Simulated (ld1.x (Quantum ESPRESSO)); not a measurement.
# Nd: PAW pseudisation with revPBE, scalar-relativistic reference atom.

* Element: Nd (Z = 60)
* Generator: ld1.x (Quantum ESPRESSO) 7.5
* Type: PAW
* Functional: revPBE
* Relativity: scalar-relativistic
* Frozen core: [Kr] 4d10
* Valence charge: 14
* Reference configuration: 4f4 5s2 5p6 5d0 6s2 6p0
* Partial waves: 5s (bound): rcut 2.25, rcutus 2.45 bohr; 6s (bound): rcut 2.25, rcutus 2.45 bohr; 5p (bound): rcut 2.25, rcutus 2.70 bohr; 6p (bound, empty): rcut 2.25, rcutus 2.70 bohr; 5d (bound, empty): rcut 2.05, rcutus 2.55 bohr; 5d channel at 1.2 Ry: rcut 2.05, rcutus 2.55 bohr; 4f (bound): rcut 1.15, rcutus 1.40 bohr; 4f channel at 1.85 Ry: rcut 1.15, rcutus 1.40 bohr
* Local potential: all-electron potential smoothed inside 1.25 bohr (lloc = -2)
* Core correction: Bessel-smoothed model core inside 1.15 bohr
* Augmentation charge: BESSEL, radius 0.80 bohr

Results:

```
Ghost test                                : ghost state, extra bound levels that the all-electron valence spectrum of the same l lacks: s at -12.2 eV (p not tested); a true bound ghost makes a file unfit for plane-wave use (spherical-Bessel basis up to 400 Ry, 20 bohr box)
Configuration tests                       : test run stopped at test 3 of 7 (negative rho)
Lowest eigenvalue of the overlap operator : -0.18 (p channel); it is negative, so in a basis up to 400 Ry S is not positive definite and the file is unfit for use
```

Note: ghost state, extra bound levels that the all-electron valence spectrum of the same l lacks: s at -12.2 eV (p not tested). A true bound ghost makes a file unfit for plane-wave use. Its overlap operator is not positive definite in a basis up to 400 Ry (lowest eigenvalue p -0.18), so the file is unfit for use: the generalised eigenproblem breaks down once the basis is large enough, and its test numbers describe a broken file.

Generation and tests took about 1.9 s on one core of a shared server CPU.
